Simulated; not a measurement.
C4H12BF4N⁺, that is tetramethylammonium tetrafluoroborate with one electron fewer. Total charge 1; doublet. Geometry PBE-D4/def2-SVP, that of the neutral singlet; atoms count from 1.

Cartesian coordinates in Å:
```
C -1.6111 0.9040 -1.4486
N -0.5825 0.3272 -0.5295
C 0.1507 -0.7941 -1.2230
C -1.2548 -0.2108 0.7096
C 0.4057 1.3982 -0.1392
H -2.3129 0.1068 -1.7545
H -2.1615 1.7035 -0.9197
H -1.1089 1.3221 -2.3400
H 0.5802 -0.3976 -2.1610
H 0.9513 -1.1535 -0.5478
H -0.5726 -1.5998 -1.4429
H -1.7205 0.6349 1.2469
H -2.0265 -0.9366 0.3943
H -0.4870 -0.7031 1.3372
H -0.1524 2.2305 0.3268
H 0.9193 1.7445 -1.0544
H 1.1271 0.9607 0.5774
F 1.0032 -2.0895 1.4712
B 2.0011 -1.1241 1.8221
F 1.3201 -0.0065 2.4006
F 2.9421 -1.6491 2.6766
F 2.5899 -0.6678 0.5980
```

(1) Estimate the Mulliken populations from the PBE0/def2-TZVP orbitals of the program.

(2) Where does the spin sit?

(3) And the Mayer bond orders between heavy atoms (over 0.3)?

Answers

(1) 
| atom | charge (e) | spin (α − β) |
| --- | --- | --- |
| C1 | -0.30 | 0.00 |
| N2 | 0.02 | 0.00 |
| C3 | -0.32 | 0.00 |
| C4 | -0.31 | 0.03 |
| C5 | -0.32 | 0.00 |
| H6 | 0.18 | 0.00 |
| H7 | 0.18 | 0.00 |
| H8 | 0.19 | 0.00 |
| H9 | 0.18 | 0.00 |
| H10 | 0.21 | 0.00 |
| H11 | 0.18 | 0.00 |
| H12 | 0.18 | 0.00 |
| H13 | 0.18 | 0.00 |
| H14 | 0.21 | 0.01 |
| H15 | 0.18 | 0.00 |
| H16 | 0.18 | 0.00 |
| H17 | 0.20 | 0.00 |
| F18 | -0.16 | 0.24 |
| B19 | 0.50 | -0.07 |
| F20 | -0.17 | 0.22 |
| F21 | -0.07 | 0.29 |
| F22 | -0.14 | 0.26 |
Mulliken values depend strongly on the basis.

(2) Summed by element: C 0.04, N 0.00, H 0.01, F 1.02, B -0.07, of 1 unpaired in all. Largest on single atoms: F21 0.29, F22 0.26, F18 0.24.

(3) C1–N2 0.94 (1.50 Å); N2–C3 0.93 (1.51 Å); N2–C4 0.93 (1.51 Å); N2–C5 0.93 (1.51 Å); F18–B19 0.94 (1.43 Å); B19–F20 0.96 (1.43 Å); B19–F21 1.06 (1.38 Å); B19–F22 0.94 (1.43 Å).
